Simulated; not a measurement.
Values are calculated unless marked as measured or tabulated.
Rg I, configuration [Rn] 5f14 6d10 7s1 (a chosen configuration; the ground configuration is not known). Level of theory: scalar-relativistic Kohn-Sham, LDA (Slater exchange, Perdew-Wang correlation), spin-polarised, spherical densities, finite nucleus; open shells are filled with parallel spins first (spin-orbit coupling, left out, can overturn this in heavy ions); Fermi nuclear charge, rms radius 6.05 fm (estimated from 0.836 A^(1/3) + 0.57 fm); hard spherical wall at 3.5 bohr (a radial shooting solver on a logarithmic mesh with Libxc functionals).

Unscreened Slater integrals over Kohn-Sham orbitals (eV). They are taken over the spin-up orbitals. Empty in this configuration: 7p.

| integral | value |
|---|---|
| F0(6d,6d) | 14.575 |
| F2(6d,6d) | 7.9660 |
| F4(6d,6d) | 5.3833 |
| F0(6d,7s) | 12.905 |
| G2(6d,7s) | 5.1023 |
| F0(6d,6p) | 16.531 |
| F2(6d,6p) | 8.1317 |
| G1(6d,6p) | 9.0927 |
| G3(6d,6p) | 5.7152 |
| F0(6d,5f) | 18.005 |
| F2(6d,5f) | 5.2636 |
| F4(6d,5f) | 2.5835 |
| G1(6d,5f) | 1.7722 |
| G3(6d,5f) | 1.5821 |
| G5(6d,5f) | 1.2729 |
| F0(6d,7p) | 12.189 |
| F2(6d,7p) | 5.7963 |
| G1(6d,7p) | 3.0421 |
| G3(6d,7p) | 2.6986 |
| F0(7s,7s) | 11.992 |
| F0(7s,6p) | 13.906 |
| G1(7s,6p) | 1.9893 |
| F0(7s,5f) | 14.788 |
| G3(7s,5f) | 0.76115 |
| F0(7s,7p) | 11.464 |
| G1(7s,7p) | 6.8963 |
| F0(6p,6p) | 20.224 |
| F2(6p,6p) | 11.040 |
| F0(6p,5f) | 23.794 |
| F2(6p,5f) | 9.5637 |
| G2(6p,5f) | 4.6268 |
| G4(6p,5f) | 3.6778 |
| F0(6p,7p) | 13.114 |
| F2(6p,7p) | 4.6681 |
| G0(6p,7p) | 0.97258 |
| G2(6p,7p) | 1.4175 |
| F0(5f,5f) | 33.534 |
| F2(5f,5f) | 17.071 |
| F4(5f,5f) | 11.379 |
| F6(5f,5f) | 8.4566 |
| F0(5f,7p) | 14.070 |
| F2(5f,7p) | 3.1493 |
| G2(5f,7p) | 0.88115 |
| G4(5f,7p) | 0.80729 |
| F0(7p,7p) | 11.095 |
| F2(7p,7p) | 6.4411 |

Time and hardware: the calculation behind this took 0.42 s of wall time on one thread (processor not recorded).
